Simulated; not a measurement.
V(S2CMe)3 (C₆H₉S₆V), relaxed as a triplet with UKS PBE-D4/def2-SVP, starting from the GFN2-xTB geometry. Force threshold 0.03 eV/Å.

Start:

```xyz
22

V    -0.008   -0.007    0.021
S    -0.034    2.034   -1.135
C    -1.430    2.326   -0.249
C    -2.216    3.575   -0.418
S    -1.907    1.117    0.814
H    -2.743    3.818    0.502
H    -1.566    4.396   -0.713
H    -2.958    3.430   -1.205
S     2.126   -0.670   -0.698
C     2.651    0.090    0.705
C     4.091    0.179    1.054
S     1.462    0.774    1.674
H     4.219    0.226    2.134
H     4.635   -0.669    0.643
H     4.510    1.091    0.624
S    -1.209   -1.226   -1.584
C    -1.233   -2.426   -0.409
C    -1.870   -3.745   -0.651
S    -0.472   -2.065    1.043
H    -2.245   -4.163    0.281
H    -2.675   -3.650   -1.377
H    -1.127   -4.435   -1.056
```

Estimate the energy that the relaxation releases and the steps that it takes.

0.31 eV, in 5 steps; 50 s on 8 threads of Arm Neoverse N1 on a shared host. No frequencies were taken in this run, so the end may be a saddle point.

Does the start keep its bonding and symmetry?

By distances, no bond broke or formed. The bond that changes most is V1–S19, from 2.34 to 2.42 Å (atoms count from 1). Point group C3 at the start, C3 at the end, both within 0.05 Å.

Predict the relaxed structure.


```tsv
atom	x (Å)	y (Å)	z (Å)
V1	-0.007	-0.004	0.026
S2	-0.033	2.122	-1.141
C3	-1.459	2.399	-0.242
C4	-2.266	3.649	-0.433
S5	-1.961	1.179	0.841
H6	-2.817	3.909	0.493
H7	-1.622	4.494	-0.743
H8	-3.017	3.485	-1.237
S9	2.198	-0.711	-0.691
C10	2.722	0.074	0.732
C11	4.179	0.176	1.072
S12	1.531	0.789	1.725
H13	4.327	0.234	2.168
H14	4.744	-0.680	0.655
H15	4.598	1.105	0.627
S16	-1.277	-1.263	-1.611
C17	-1.284	-2.479	-0.413
C18	-1.905	-3.821	-0.670
S19	-0.509	-2.134	1.069
H20	-2.283	-4.268	0.270
H21	-2.722	-3.744	-1.413
H22	-1.136	-4.510	-1.084
```
Bond lengths: 6 × C–S 1.71 Å; 6 × S–V 2.42 to 2.43 Å; 3 × C–C 1.50 Å; 9 × C–H 1.11 Å.
